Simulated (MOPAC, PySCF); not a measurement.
C₈H₆OS, SMILES `O=S1C=c2ccccc2=C1`, neutral singlet in the gas phase. 

Cartesian coordinates (Å):
```xyz
16

O      4.1111    -0.3130     0.1543
S      2.6759    -0.3218    -0.2965
C      1.4642    -1.3595     0.3715
C      0.2285    -0.7236     0.2263
C     -1.0764    -1.2823     0.4164
C     -2.1921    -0.4861     0.2460
C     -2.0726     0.8836    -0.1613
C     -0.8374     1.4549    -0.3976
C      0.3514     0.6831    -0.1920
C      1.6780     1.0896    -0.3568
H      1.6921    -2.4074     0.5974
H     -1.1729    -2.3361     0.7167
H     -3.1942    -0.9076     0.4169
H     -2.9855     1.4836    -0.2941
H     -0.7505     2.5024    -0.7221
H      2.0804     2.0401    -0.7251
```
Charge 0, spin multiplicity 1.

All levels are single points at this geometry (PBE-D3(BJ)/def2-SVP); Pople sets use spherical d functions. Orbital energies aren't observables, and empty levels follow the basis.

| level | HOMO (eV) | LUMO (eV) | gap (eV) | dipole (D) | vertical IE, Delta-SCF (eV) |
|---|---|---|---|---|---|
| PBE-D3(BJ)/def2-TZVP in PySCF | -5.42 | -3.35 | 2.07 | 3.24 | 7.84 |
| B3LYP/6-311+G** in PySCF | -6.21 | -2.88 | 3.33 | 4.05 | – |
| B3LYP/LANL2DZ in PySCF | -6.18 | -2.65 | 3.52 | 4.59 | – |
| BP86/6-31G* in PySCF | -5.20 | -3.09 | 2.11 | 3.23 | – |
| SVWN5/6-31G* in PySCF | -5.27 | -3.18 | 2.09 | 3.24 | 7.83 |
| HF/3-21G in PySCF | -8.02 | 0.78 | 8.80 | 4.96 | – |
| HF/6-31G* in PySCF | -7.87 | 0.83 | 8.70 | 4.97 | – |
| PM6 in MOPAC | -8.29 | -1.64 | 6.65 | 3.82 | – |
| PM7 in MOPAC | -8.52 | -1.66 | 6.86 | 3.32 | – |
